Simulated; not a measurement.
Reaction (redistribution): `[OH][Mg][Cl]` + `BrC[SiH2]Br` → `[Cl][Mg][Br]` + `OC[SiH2]Br`

Computed with an electronic-structure code on PBE0-D4/def2-TZVP structures; ΔE is electronic, products minus reactants. CBS: MP2 limit from def2 TZ/QZ plus the TZ coupled-cluster correction, frozen cores. For Br, Mg outer-core shells are correlated without core-valence functions, which leaves a few kJ/mol of doubt a bond. Scalar relativity is left out up to krypton. One conformer a species, not always the lowest.

| species | MP2/def2-QZVPP energy (Eh) |
| --- | --- |
| `[OH][Mg][Cl]` | -735.46742 |
| `BrC[SiH2]Br` | -5475.65893 |
| `[Cl][Mg][Br]` | -3232.80864 |
| `OC[SiH2]Br` | -2978.32584 |

**Question.** Work out ΔE.

**Answer.** ΔE = (-3232.80864) + (-2978.32584) − (-735.46742) − (-5475.65893) = -0.00813 Eh = -0.22 eV. CCSD(T)/CBS gives -0.31 eV.

Largest T1 diagnostic among the species: 0.009.

From PBE to PBE0 (25 % exact exchange), in def2-TZVPP and without D4, ΔE moves by −0.05 eV. In def2-TZVPP, CCSD(T) changes the Hartree–Fock value by +0.27 eV (the triples alone add +0.02 eV) and MP2 changes it by +0.38 eV.

Wall times of runs on species here (3 to 9 atoms): PBE0-D4/def2-TZVPP single point (4 runs), 0.65 to 4 s each; CCSD(T)/def2-TZVPP single point (4 runs), 2.3 s to 3.4 min each. They ran on 2 to 4 threads of Arm Neoverse V1 (where recorded). Some hosts were shared, so the times are rough. The program was a development build.
